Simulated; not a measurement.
Total energies of SiH2Me(NHtBu) (C₅H₁₅NSi) from the program at BLYP-D4/def2-TZVP, gas phase (1 Eh = 27.2114 eV = 2625.5 kJ/mol). The reference geometry is relaxed at r2SCAN-D4/def2-SVP.

```
                 state   geometry  energy (Eh)
      charge 0 singlet  reference   -543.82579
      charge 1 doublet  reference   -543.52387
free Si atom (triplet)          –   -289.37739
 free H atom (doublet)          –     -0.49755
 free C atom (triplet)          –    -37.84656
 free N atom (quartet)          –    -54.58940
```

(1) Work out the vertical ionisation energy to the doublet.

(2) What is the binding energy per atom against free atoms?

(1) E(charge 1 doublet) − E(charge 0 singlet) = -543.52387 − (-543.82579) = 0.30192 Eh = 8.22 eV. For comparison, −ε of the highest occupied level is 5.13 eV at this level, 3.09 eV less.

(2) Atoms: 1 × (-289.37739) + 15 × (-0.49755) + 5 × (-37.84656) + 1 × (-54.58940) = -540.66284 Eh. Binding: -540.66284 − (-543.82579) = 3.16295 Eh = 86.07 eV, or 3.91 eV for each of 22 atoms (no zero-point energy, no counterpoise term).

Time and hardware: of two timed runs behind this (BLYP-D4/def2-TZVP single point; inputs of 22 atoms), the shorter needed 2.3 s of wall time and the longer 2.4 s, on one NVIDIA H100 GPU, with 2 threads of AMD EPYC 7R13. The hosts and some GPUs were shared, so the times are rough. The program was a development build.
